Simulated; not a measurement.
**Reading a saddle point**

A first-order saddle point of SiNH₅O₂, singlet, PBE0-D4/def2-TZVP, with one imaginary mode of 979i cm⁻¹:

```
9
angstrom
Si 0.1640 -0.1055 0.0383
H -1.4248 -0.0070 -0.7264
N 0.4878 1.2799 -0.6972
H -0.9135 0.6781 -1.0360
O 0.6442 -1.5825 -0.4248
O -0.2861 -0.2765 1.5951
H 1.3149 1.7612 -1.0021
H 0.5039 -2.2931 0.2058
H -0.4905 0.5454 2.0472
```

Computed with an electronic-structure code (basis: def2-TZVPP and def2-QZVPP); correlated methods freeze the cores. Extrapolation: Hartree–Fock as exp(−7.88 √X), correlation as X^−2.97.

(1) Which contacts change along the imaginary mode, and what lies on either side? (A judgement: the text doesn't fix the answer.)

(2) Which side is lower, and how far does the saddle lie above each? (Judge from chemistry; the value comes from the calculation.)

No T1 diagnostic of these runs exceeds 0.015.

Answers

(1) The calculation gives: The step is SiNH₅O₂ ([NH2][SiH]([OH])[OH]) → SiNH₃O₂ ([NH][Si]([OH])[OH]) + H₂, with the molecules in contact on both sides. Shortening one way: H2–H4; lengthening the same way: Si1–H2, N3–H4.
| pair | one side (Å) | saddle (Å) | other side (Å) |
| --- | --- | --- | --- |
| H2–H4 | 2.68 | 0.91 | 0.75 |
| Si1–H2 | 1.48 | 1.77 | 2.99 |
| N3–H4 | 1.01 | 1.56 | 3.06 |

(2) By the calculation: The side with Si1–H2, N3–H4 short is lower by 2.464 eV; the saddle lies 3.176 eV above it and 0.712 eV above the other (CCSD(T) at an estimated basis limit (MP2 extrapolated from triple and quadruple zeta, plus CCSD(T) − MP2 in triple zeta); electronic energies).

Labels in which every atom is bracketed show which atoms are joined, not bond orders.

For scale, one of the runs: CCSD(T)/def2-TZVPP, 205 basis functions, launched by `dft run in.yaml --threads 4 --pin off --events-out ev --progress --plain --max-ram 9574MiB`. The run took 67 s on 4 CPU threads of an Intel Xeon (shared host), with 2.7 GiB of host memory at its peak.
